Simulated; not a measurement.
**A barrier at the coupled-cluster level**

Start structure (C2H7BO, closed shell), relaxed at PBE0-D4/def2-TZVP:

B1  (-0.209, 0.135, -0.309)
C2  (0.936, 0.838, 0.515)
O3  (-0.821, 0.769, -1.349)
H4  (-0.476, 1.653, -1.502)
C5  (-0.700, -1.318, 0.025)
H6  (1.847, 0.232, 0.501)
H7  (0.651, 0.917, 1.570)
H8  (1.197, 1.842, 0.166)
H9  (-1.052, -1.380, 1.060)
H10  (0.129, -2.031, -0.046)
H11  (-1.502, -1.657, -0.633)
(Å)

The step: C₂H₇BO ([CH3][B]([CH3])[OH]) → CH₃BO ([CH3][B][O]) + CH₄; bonds formed: C2–H4; bonds broken: B1–C2, O3–H4. Program: an electronic-structure code. Basis: def2-TZVPP and def2-QZVPP. Cores are frozen in the correlated methods. Extrapolation: Hartree–Fock as exp(−7.88 √X), correlation as X^−2.97. Energies below are by CCSD(T) at an estimated basis limit (MP2 extrapolated from triple and quadruple zeta, plus CCSD(T) − MP2 in triple zeta).

(1) What are the electronic barrier and the energy of the step, from the start structure to the end structure? (Judge from chemistry; the value comes from the calculation.)

No T1 diagnostic of these runs exceeds 0.015. The start structure is not quite a true minimum (one mode of 51i cm⁻¹).

## Answers

(1) The calculation gives: Barrier 62.31 kcal/mol; step energy 6.93 kcal/mol (uphill); reverse barrier, their difference, 55.37 kcal/mol. Barrier and step energy count from the start structure, the reverse barrier from the end structure.

The saddle point: One imaginary mode of 1557i cm⁻¹.
| pair | start (Å) | saddle (Å) | end (Å) |
| --- | --- | --- | --- |
| C2–H4 | 2.59 | 1.34 | 1.09 |
| B1–C2 | 1.58 | 1.86 | 3.57 |
| O3–H4 | 0.96 | 1.36 | 2.94 |

Zero-point energy (harmonic, PBE0-D4): ZPE is 57.84 kcal/mol at the start and 54.29 kcal/mol at the saddle, so the barrier goes from 62.31 to 58.76 kcal/mol.

Labels in which every atom is bracketed show which atoms are joined, not bond orders.

For scale, one of the runs: CCSD(T)/def2-TZVPP, 222 basis functions, launched by `dft run in.yaml --threads 4 --pin off --events-out ev --progress --plain --max-ram 9574MiB`. Hardware: 4 CPU threads of an Intel Xeon, shared host. Wall time 96 s; peak host memory 3.7 GiB.
